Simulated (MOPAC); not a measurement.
MOPAC input (PM3):

```
PM3 FORCE THERMO(298,298) PRECISE LET UHF MS=0.5 GEO-OK AUX(PRECISION=9) THREADS=1
CNO

N    -0.00000000 1   -0.00000000 1   -1.28227762 1
C     0.00000000 1    0.00000000 1   -0.03584752 1
O    -0.00000000 1   -0.00000000 1    1.14955053 1
```

Output:

```
 *******************************************************************************
 **                                                                           **
 **                              MOPAC v23.2.5                                **
 **                                                                           **
 *******************************************************************************
 ** MOPAC's Digital Object Identifier: https://doi.org/10.5281/zenodo.6511958 **
 **                                                                           **
 ** Please cite the open-source release paper for use of this MOPAC version:  **
 ** J. E. Moussa and J. J. P. Stewart (2026)                                  **
 ** MOPAC: An open-source semiempirical molecular orbital program             **
 ** J. Open Source Softw., 11(119), 8025, https://doi.org/10.21105/joss.08025 **
 *******************************************************************************

                              PM3 CALCULATION RESULTS

 *******************************************************************************
 *  PM3        - The PM3 Hamiltonian to be used
 *  GEO-OK     - OVERRIDE INTERATOMIC DISTANCE AND OTHER SAFETY CHECKS
 *  UHF        - UNRESTRICTED HARTREE-FOCK CALCULATION
 *  MS=        - IN MECI, MAGNETIC COMPONENT OF SPIN =  0.5
 *  LET        - OVERRIDE SOME SAFETY CHECKS
 *  PRECISE    - TIGHTER CRITERIA TO BE USED
 *  FORCE      - FORCE CALCULATION SPECIFIED
 *  AUX        - OUTPUT AUXILIARY INFORMATION
 *  THERMO     - THERMODYNAMIC QUANTITIES TO BE CALCULATED
 *******************************************************************************
PM3 FORCE THERMO(298,298) PRECISE LET UHF MS=0.5 GEO-OK AUX(PRECISION=9) THREADS=1
 CNO

   ATOM   CHEMICAL          X               Y               Z
  NUMBER   SYMBOL      (ANGSTROMS)     (ANGSTROMS)     (ANGSTROMS)

     1       N         -0.00000000  *  -0.00000000  *  -1.28227762  *
     2       C          0.00000000  *   0.00000000  *  -0.03584752  *
     3       O         -0.00000000  *  -0.00000000  *   1.14955053  *

          CARTESIAN COORDINATES

    NO.       ATOM           X           Y           Z

     1         N         -0.0000     -0.0000     -1.2823
     2         C          0.0000      0.0000     -0.0358
     3         O         -0.0000     -0.0000      1.1496

  C: (PM3): J. J. P. STEWART, J. COMP. CHEM. 10, 209 (1989).
  N: (PM3): J. J. P. STEWART, J. COMP. CHEM. 10, 209 (1989).
  O: (PM3): J. J. P. STEWART, J. COMP. CHEM. 10, 209 (1989).

           Empirical Formula: C N O  =     3 atoms

      MOLECULAR POINT GROUP   :   C*v

          UHF CALCULATION, NO. OF ALPHA ELECTRONS =    8
                           NO. OF BETA  ELECTRONS =    7

          HEAT OF FORMATION =      28.961425 KCALS/MOLE

          CARTESIAN COORDINATE DERIVATIVES

   NUMBER  ATOM         X            Y            Z

     1       N      0.007145     0.000001     0.000000
     2       C     -0.016050    -0.000003     0.000000
     3       O      0.008905     0.000001     0.000000

 DIPOLE           X         Y         Z       TOTAL
 POINT-CHG.     0.282    -0.000     0.000     0.282
 HYBRID         0.951    -0.000     0.000     0.951
 SUM            1.233    -0.000     0.000     1.233

          GRADIENT NORM =   0.01970

          MOLECULAR WEIGHT =   42.02

          ROTATIONAL CONSTANTS IN CM(-1)

          A =    0.00000000   B =    0.38149424   C =    0.38149424

           PRINCIPAL MOMENTS OF INERTIA IN UNITS OF 10**(-40)*GRAM-CM**2

          A =        0.0000   B =       73.3766   C =       73.3766

          ORIENTATION OF MOLECULE IN FORCE CALCULATION

    NO.       ATOM         X         Y         Z

     1          N      -1.2823   -0.0000    0.0000
     2          C      -0.0359   -0.0000    0.0000
     3          O       1.1495    0.0000   -0.0000

    FIRST DERIVATIVES WILL BE USED IN THE CALCULATION OF SECOND DERIVATIVES

    FOR POINT-GROUP C*v  THERE ARE  84 UNIQUE SYMMETRY FUNCTIONS.

(To convert to Hartree/Bohr^2, multiply by (10^(-21) x N x a0^2)/(4.184 x 627.51) =  0.0642)

           FORCE MATRIX IN MILLIDYNES/ANGSTROM

                  N  1       C  2       O  3
 ------------------------------------------
     N    1  11.407510
     C    2   7.716525  19.142513
     O    3   3.723544  11.471012  15.172075

          HEAT OF FORMATION =      28.961425 KCALS/MOLE

          ZERO POINT ENERGY       6.095 KCAL/MOL

           NORMAL COORDINATE ANALYSIS (Total motion = 1 Angstrom)

   Root No.       1         2         3         4

                 1 Pi      1 Pi      1 Sig     2 Sig

                 471.4     471.4    1366.6    1954.4

           1    0.0000   -0.0000    0.5220   -0.1622
           2   -0.2318    0.0029    0.0000    0.0000
           3   -0.0029   -0.2318   -0.0000   -0.0000
           4   -0.0000    0.0000   -0.0843    0.5597
           5    0.5547   -0.0068   -0.0000    0.0000
           6    0.0068    0.5547    0.0000   -0.0000
           7    0.0000   -0.0000   -0.3937   -0.2782
           8   -0.2134    0.0026   -0.0000   -0.0000
           9   -0.0026   -0.2134    0.0000    0.0000

           MASS-WEIGHTED COORDINATE ANALYSIS (NORMAL COORDINATES)

   Root No.       1         2         3         4

                 1 Pi      1 Pi      1 Sig     2 Sig

                 471.4     471.4    1366.6    1954.4

           1    0.0000   -0.0000    0.7733   -0.2620
           2   -0.3813    0.0051    0.0000    0.0000
           3   -0.0051   -0.3813   -0.0000   -0.0000
           4   -0.0000    0.0000   -0.1156    0.8371
           5    0.8448   -0.0114   -0.0000    0.0000
           6    0.0114    0.8448    0.0000   -0.0000
           7    0.0000   -0.0000   -0.6234   -0.4802
           8   -0.3752    0.0050   -0.0000   -0.0000
           9   -0.0050   -0.3752    0.0000    0.0000

          DESCRIPTION OF VIBRATIONS

 VIBRATION          2    1Pi         ATOM PAIR     ENERGY CONTRIBUTION    RADIAL
 FREQUENCY           471.38         N 1 -- C 2         +50.3% ( 85.9%)      0.0%
 TRANSITION DIPOLE   1.6336         C 2 -- O 3         +49.7% ( 85.4%)      0.0%
 TRAVEL (Ang.)       0.1458
 REDUCED MASS        6.7329
 EFFECTIVE MASS     12.8245
 FORCE CONSTANT      0.8814

 VIBRATION          3    1Sig        ATOM PAIR     ENERGY CONTRIBUTION    RADIAL
 FREQUENCY          1366.58         N 1 -- C 2         +69.4% ( 74.6%)    100.0%
 TRANSITION DIPOLE   0.2983         C 2 -- O 3         +30.6% ( 49.6%)    100.0%
 TRAVEL (Ang.)       0.0815
 REDUCED MASS        7.4276
 EFFECTIVE MASS     14.7590
 FORCE CONSTANT      8.1727

 VIBRATION          4    2Sig        ATOM PAIR     ENERGY CONTRIBUTION    RADIAL
 FREQUENCY          1954.43         C 2 -- O 3         +58.3% ( 94.2%)    100.0%
 TRANSITION DIPOLE   5.5685         N 1 -- C 2         +41.7% ( 79.7%)    100.0%
 TRAVEL (Ang.)       0.0712
 REDUCED MASS        6.8152
 EFFECTIVE MASS     13.0221
 FORCE CONSTANT     15.3380

      SYMMETRY NUMBER FOR POINT-GROUP C*v =  1

          SYSTEM IS A GROUND STATE

 CNO

          MOLECULE IS LINEAR

          THERE ARE  4 GENUINE VIBRATIONS IN THIS SYSTEM
          THIS THERMODYNAMICS CALCULATION IS LIMITED TO
          MOLECULES WHICH HAVE NO INTERNAL ROTATIONS

                    CALCULATED THERMODYNAMIC PROPERTIES
                                          *
   TEMP. (K)   PARTITION FUNCTION   H.O.F.    ENTHALPY  HEAT CAPACITY ENTROPY
                                   KCAL/MOL   CAL/MOLE    CAL/K/MOL  CAL/K/MOL

 298.00  VIB.     0.1244D+01                   314.3169     2.7584     1.4884
         ROT.     0.5429D+03                   592.1869     1.9872    14.5005
         INT.     0.6753D+03                   906.5038     4.7456    15.9889
         TRA.     0.2633D+27                  1480.4672     4.9680    37.1311
         TOT.                       28.961    2386.9709     9.7136    53.1200

   *: NOTE: HEATS OF FORMATION ARE RELATIVE TO THE
            ELEMENTS IN THEIR STANDARD STATE AT 298K
              (=  Standard Enthalpy of Formation).

            Hvib:  Zero-point energy is not included.
                   frequencies of less than zero cm-1 are not included.
            Hrot = (3/2)RT
            Htra = (3/2)RT + pV = (5/2)RT

            Heat capacity is Cp, not Cv

          For more information, see: HTTP://OpenMOPAC.net/Manual/thermochemistry.html

           FORCE CONSTANT IN CARTESIAN COORDINATES (Millidynes/A)

    ATOM   CHEMICAL       X               Y               Z
   NUMBER   SYMBOL  FORCE CONSTANT  FORCE CONSTANT  FORCE CONSTANT

      1       N       11.379942        0.267325        0.267325
      2       C       19.119740        1.122343        1.122343
      3       O       15.144563        0.294412        0.294412

 **********************
 *                    *
 * JOB ENDED NORMALLY *
 *                    *
 **********************

 == MOPAC DONE ==
```
